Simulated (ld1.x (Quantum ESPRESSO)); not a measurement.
gallium TM: all-electron and pseudo phase curves

- Element: gallium (Ga)
- Generator: ld1.x (Quantum ESPRESSO) 7.5
- Type: norm-conserving Troullier–Martins (Kleinman–Bylander form)
- Functional: LDA (PZ)
- Relativity: scalar-relativistic
- Frozen core: [Ar] 3d10
- Valence charge: 3
- Reference configuration: 4s2 4p1
- Partial waves: 4p (bound): rc 2.55 bohr; 4s (bound): rc 1.30 bohr
- Local potential: the s channel
- Core correction: Bessel-smoothed model core inside 1.30 bohr

The phase is arctan(r·u′/u) with u = r·R(r), unwrapped; energies in Ry, scanned from -3 to 5 Ry. A pole is an energy at which the radial function vanishes at the test radius. The pseudo phase is shifted by a multiple of π to meet the all-electron one at the reference energy, and phase errors are pseudo minus all-electron; the curves can meet again beyond the range given. Levels narrower than the energy grid can be missing from the lists of poles.

Question: For each channel, where are the poles, and over which energies does the pseudopotential scatter like the atom?

Answer:

| channel | radius (bohr) | reference energy (Ry) | poles, all-electron | poles, pseudo | unbroken range about the reference energy with phases within 0.05 rad | phase error 1 Ry above the reference energy (rad) |
| --- | --- | --- | --- | --- | --- | --- |
| s | 2.75 | -0.67 | 0.21 | 0.19, 3.54 | below 1.5 | -0.006 |
| p | 2.75 | -0.20 | 1.23 | 1.25 | below 3.0 | +0.003 |

Note: ghost state, extra bound levels that the all-electron valence spectrum of the same l lacks: p at -285.9 eV. A true bound ghost makes a file unfit for plane-wave use.

Phases in the p channel:

```tsv
E (Ry)	all-electron	pseudo
-3.00	1.339	1.339
-2.52	1.312	1.312
-2.04	1.272	1.272
-1.56	1.209	1.210
-1.08	1.088	1.088
-0.60	0.754	0.755
-0.12	-0.446	-0.446
0.36	-1.256	-1.254
0.84	-1.481	-1.478
1.32	-1.587	-1.583
1.80	-1.662	-1.654
2.28	-1.732	-1.717
2.76	-1.820	-1.789
3.24	-1.966	-1.891
3.72	-2.322	-2.078
4.20	-3.374	-2.547
4.68	-4.169	-3.562
```

Time and hardware: the run behind this needed 1.5 s on one thread (processor not recorded).
